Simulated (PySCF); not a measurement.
C₅H₁₂FN.
SMILES with atom numbers: `[CH3:1][CH2:2][NH:3][C@@H:4]([CH3:5])[CH2:6][F:7]` (hydrogens: H8, H9, H10 on C1; H11, H12 on C2; H13 on N3; H14 on C4; H15, H16, H17 on C5; H18, H19 on C6)

The same species was optimised twice, with GFN2-xTB and with PBE0-D3(BJ)/def2-SVP (PySCF), and the same property calculations (PySCF, gas phase) were run on both structures.

| coordinate | GFN2-xTB | PBE0-D3(BJ)/def2-SVP | change |
| --- | --- | --- | --- |
| C4–C6 (Å) | 1.532 | 1.520 | -0.012 |
| C4–C5 (Å) | 1.533 | 1.526 | -0.007 |
| C1–C2 (Å) | 1.522 | 1.516 | -0.006 |
| C2–N3 (Å) | 1.452 | 1.447 | -0.005 |
| N3–C4 (Å) | 1.451 | 1.448 | -0.003 |
| C6–F7 (Å) | 1.373 | 1.373 | 0.000 |
| C1–C2–N3 (°) | 109.8 | 111.0 | +1.2 |
| C5–C4–C6 (°) | 110.3 | 111.5 | +1.2 |
| C2–N3–C4 (°) | 115.6 | 116.3 | +0.7 |
| N3–C4–C5 (°) | 114.8 | 115.4 | +0.6 |
| C4–C6–F7 (°) | 110.6 | 110.7 | +0.1 |
| N3–C4–C6 (°) | 107.3 | 107.4 | +0.1 |
| C1–C2–N3–C4 (°) | 178 | 177 | -1 |
| C2–N3–C4–C5 (°) | 75 | 73 | -2 |
| N3–C4–C6–F7 (°) | 169 | 177 | +8 |

Rotational constants: A = 5854, B = 1152, C = 1034 MHz (GFN2-xTB) against A = 6039, B = 1148, C = 1030 MHz (PBE0-D3(BJ)/def2-SVP). Point groups within 0.08 Å: C1 and C1.

On the GFN2-xTB structure: lowest singlet, TDDFT (eV) 6.05 [PBE0/def2-SVPD]; lowest triplet, Tamm–Dancoff (eV) 5.85 [PBE0/def2-SVPD]; isotropic polarisability (au) 72.7 [PBE0/def2-SVPD]; HOMO (eV) -6.61 [PBE0/def2-SVPD]; LUMO (eV) 0.67 [PBE0/def2-SVPD]; dipole (D) 2.14 [PBE0/def2-SVPD]; HOMO (eV) -6.54 [PBE0/pcSseg-1]; LUMO (eV) 1.38 [PBE0/pcSseg-1]; dipole (D) 2.14 [PBE0/pcSseg-1]; GIAO shielding of C1 (ppm) 168.4 [PBE0/pcSseg-1]; GIAO shielding of C2 (ppm) 140.4 [PBE0/pcSseg-1]; GIAO shielding of N3 (ppm) 196.2 [PBE0/pcSseg-1]; GIAO shielding of C4 (ppm) 128.9 [PBE0/pcSseg-1]; GIAO shielding of C5 (ppm) 167.8 [PBE0/pcSseg-1]; GIAO shielding of C6 (ppm) 94.8 [PBE0/pcSseg-1]; GIAO shielding of F7 (ppm) 422.8 [PBE0/pcSseg-1].

**Question.** What do these properties become on the PBE0-D3(BJ)/def2-SVP structure?

**Answer.** 
```
                                    property           level  on GFN2-xTB  on PBE0-D3(BJ)/def2-SVP  change
                  lowest singlet, TDDFT (eV)  PBE0/def2-SVPD         6.05                     6.06   +0.01
           lowest triplet, Tamm–Dancoff (eV)  PBE0/def2-SVPD         5.85                     5.86   +0.01
               isotropic polarisability (au)  PBE0/def2-SVPD         72.7                     73.6    +0.9
                                   HOMO (eV)  PBE0/def2-SVPD        -6.61                    -6.63   -0.02
                                   LUMO (eV)  PBE0/def2-SVPD         0.67                     0.66   -0.01
                                  dipole (D)  PBE0/def2-SVPD         2.14                     2.05   -0.09
energy, GFN2-xTB geometry as zero (kcal/mol)  PBE0/def2-SVPD          0.0                     -1.0    -1.0
                                   HOMO (eV)   PBE0/pcSseg-1        -6.54                    -6.57   -0.03
                                   LUMO (eV)   PBE0/pcSseg-1         1.38                     1.37   -0.01
                                  dipole (D)   PBE0/pcSseg-1         2.14                     2.04   -0.10
energy, GFN2-xTB geometry as zero (kcal/mol)   PBE0/pcSseg-1          0.0                     -0.8    -0.8
                  GIAO shielding of C1 (ppm)   PBE0/pcSseg-1        168.4                    166.4    -2.0
                  GIAO shielding of C2 (ppm)   PBE0/pcSseg-1        140.4                    140.0    -0.4
                  GIAO shielding of N3 (ppm)   PBE0/pcSseg-1        196.2                    198.2    +2.0
                  GIAO shielding of C4 (ppm)   PBE0/pcSseg-1        128.9                    129.7    +0.8
                  GIAO shielding of C5 (ppm)   PBE0/pcSseg-1        167.8                    167.1    -0.7
                  GIAO shielding of C6 (ppm)   PBE0/pcSseg-1         94.8                     96.2    +1.4
                  GIAO shielding of F7 (ppm)   PBE0/pcSseg-1        422.8                    420.7    -2.1
```

The heavy atoms differ by 0.051 Å rms after alignment. Among bonds between heavy atoms C4–C6 changes most (-0.012 Å). Changes are differences of the printed values. Neither structure is proved a minimum here.

Conformer computed: `[CH3:1][CH2:2][NH:3][C@@H:4]([CH3:5])[CH2:6][F:7]`: C1–C2–N3–C4 177°, C2–N3–C4–C5 73°, N3–C4–C6–F7 177°.

Wall time of the runs with 19 atoms in the input: PBE0/pcSseg-1 NMR shielding (2 runs), 22 to 24 s each; PBE0-D3(BJ)/def2-SVP geometry optimisation, 45 s; TDDFT PBE0/def2-SVPD (2 runs), 54 to 91 s each. They ran on one thread of Arm Neoverse V1 (where recorded). Each time covers all that its run computed. Some hosts were shared with other jobs.
